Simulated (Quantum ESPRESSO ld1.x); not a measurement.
Results of a calculation; reference values are marked as such.
One sound ld1.x (Quantum ESPRESSO 7.5) input for neutral thorium gives E = -24353.8079 hartree in 35 iterations:

```
 &input
    zed=90.0,
    iswitch=1,
    rel=0,
    dft='PZ',
    config='[Rn] 6d2 7s2',
    prefix='ld1',
    max_out_wfc=37,
    file_charge='ld1.rho',
 /
```

Changed or added lines, one case at a time, and what came of them:

- beta=0.95: harmless. The Broyden-type mixing copes: 14 iterations against 35, same energy.
- rel=2 lsd=1: refused. The program stops in ld1_readin with "local spin density and spin-orbit not allowed": spin polarisation goes with rel = 0 or 1 alone.
- config='[Rn] 6d2 7s2 7s4': refused. The program stops in el_config with "wrong occupancy:4": an s shell holds at most 2 electrons.
- rmax=2.0: not converged. The mesh cuts the orbital tails; the cycle ends with warnings and the numbers are not to be used.
- tr2=1e-1: inaccurate. The cycle stops early, after 5 iterations, and the energy is off by +9.468 hartree against the sound run.
- zed=0.0: crashed. A zed of zero is read as not set; no element symbol is given either, so there is no nucleus and the run dies.
- config='[Yb] 6d2 7s2': refused. The program stops in el_config with "wrong core: Yb": the cores known are He, Ne, Ar, Kr, Xe, Hg and Rn.
